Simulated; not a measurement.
Reaction (formal exchange of groups at the Al–S bond): `[F][Al]([SiH3])[SH]` + `C=C(O)F` → `[F][Al]([F])[SiH3]` + `C=C(O)S`

Computed with an electronic-structure code on PBE0-D4/def2-TZVP structures; ΔE is electronic, products minus reactants. CCSD(T)/CBS is the MP2 limit (def2-TZVPP, def2-QZVPP) plus CCSD(T) − MP2 in def2-TZVPP, frozen cores. DFT in def2-TZVPP. B3LYP here is the variant with VWN-RPA as its local correlation; programs differ in this. HSE06 is defined as in plane-wave codes. One conformer a species, not always the lowest.

**Question.** Is it downhill or uphill in electronic energy at CCSD(T)/CBS, and by how much? (An estimate is asked.)

**Answer.** The program gave: Downhill: ΔE = -0.95 eV.

**Question.** What do these levels give: r2SCAN-D4, B3LYP-D4, ωB97X-V, PBE-QIDH, PBE0, r2SCANh, r2SCAN0, HSE06, HF/def2-SVP, MP2/def2-SVP, CCSD/def2-SVP, CCSD(T)/def2-SVP? (Best estimate.)

**Answer.** The program gave: r2SCAN-D4 -0.78, B3LYP-D4 -0.86, ωB97X-V -0.79, PBE-QIDH -0.82, PBE0 -0.74, r2SCANh -0.77, r2SCAN0 -0.76, HSE06 -0.74, HF/def2-SVP -0.53, MP2/def2-SVP -0.81, CCSD/def2-SVP -0.73, CCSD(T)/def2-SVP -0.74 eV.

Largest T1 diagnostic among the species: 0.014.

At CCSD(T), def2-SVP lies +0.21 eV from the extrapolated value and def2-TZVPP +0.06 eV. In def2-TZVPP, CCSD(T) changes the Hartree–Fock value by −0.16 eV (the triples alone add −0.02 eV) and MP2 changes it by −0.26 eV. Leaving LDA and LC-ωPBE aside and taking each functional with its dispersion term where it has one, the values, not all of them listed here, spread over 0.16 eV, from BLYP-D4 to HSE06-D4. LDA lies +0.04 eV from PBE without D4.

Wall times of runs on species here (7 to 8 atoms): BLYP-D4/def2-TZVPP single point (4 runs), 1.1 to 2.2 s each; B3LYP-D4/def2-TZVPP single point (4 runs), 2.2 to 3.9 s each; wB97X-V/def2-TZVPP single point (4 runs), 4.1 to 8 s each; PBE0-D4/def2-TZVP vibrational analysis (4 runs), 56 s to 1.7 min each. They ran on 2 threads of various AMD EPYC and Arm Neoverse processors (where recorded). Some hosts were shared, and the program was a development build.
